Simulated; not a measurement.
`F[CH]([GeH3])Br` + `C=N` → `C=[N][GeH3]` + `FCBr`  (ligand exchange at a Ge–C bond)

Calculated with an electronic-structure code (gas phase, PBE0-D4/def2-TZVP geometries, no zero-point term in ΔE). CCSD(T)/CBS adds triple-zeta CCSD(T) − MP2 to the extrapolated MP2 energy (def2 sets, frozen cores). This one scheme is used for every species. DFT in def2-TZVPP. B3LYP here is the variant with VWN-RPA as its local correlation; programs differ in this. For Br, Ge outer-core shells are correlated without core-valence functions, which leaves a few kJ/mol of doubt a bond. Scalar relativity is left out up to krypton.

```tsv
level	ΔE (eV)
B3LYP	-0.31
HF/def2-TZVPP	-0.42
CCSD(T)/def2-TZVPP	-0.26
SCS-MP2/def2-QZVPP	-0.30
```

**Question.** What does CCSD(T)/CBS give? (An estimate is asked.)

**Answer.** The calculation gave: -0.23 eV. The listed levels differ from it by -0.08, -0.19, -0.03, -0.07 eV.

Largest T1 diagnostic among the species: 0.013.

In def2-TZVPP, CCSD(T) changes the Hartree–Fock value by +0.16 eV (the triples alone add +0.01 eV) and MP2 changes it by +0.13 eV.

CCSD(T)/CBS has its own doubt, a few kJ/mol and more with outer-core shells, so smaller differences from it don't rank the levels.

Wall-clock times of runs on species here (5 to 8 atoms): PBE0-D4/def2-TZVPP single point (4 runs), 0.8 to 3.2 s each; CCSD(T)/def2-TZVPP single point (4 runs), 2.5 s to 2.8 min each. They ran on 2 to 4 threads of Arm Neoverse V2 or Intel Xeon Platinum 8175M (where recorded). Some hosts were shared, so the times are rough. The program was a development build.
